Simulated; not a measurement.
Q: Pu LXXXII, configuration [He] 2s2 2p5.75 3s2 3p1 3d0.25 (fractional occupations, a model configuration). Method: non-relativistic Kohn-Sham, exchange-only r2SCAN, spin-polarised, spherical densities, point nucleus; open shells are filled with parallel spins first (spin-orbit coupling, left out, can overturn this in heavy ions); meta-GGA in the generalised Kohn-Sham scheme; relativity is left out, which matters for an element this heavy; computed with a radial shooting solver on a logarithmic mesh with Libxc functionals. Some entries of the table are withheld. Estimate them.

orbital  occ.  eigenvalue (eV)  r(max) (bohr)
1s up       1        -112973.3        0.01068
1s down     1        -112959.5        0.01068
2s up       1        -25709.95        0.05730
2s down     1        -25694.28        0.05731
2p up       3        -25235.83        0.04431
2p down  2.75        -25215.37        0.04432
3s up       1        -10879.11         0.1477
3s down     1        -10848.03         0.1477
3p up       1              (1)         0.1374
3p down     0              (2)         0.1375
3d up    0.25        -10422.98         0.1052
3d down     0        -10394.13         0.1051

A: 
(1) 3p up eigenvalue (eV): -10693.97
(2) 3p down eigenvalue (eV): -10660.94

The run behind this took 0.07 s on one thread (processor not recorded).
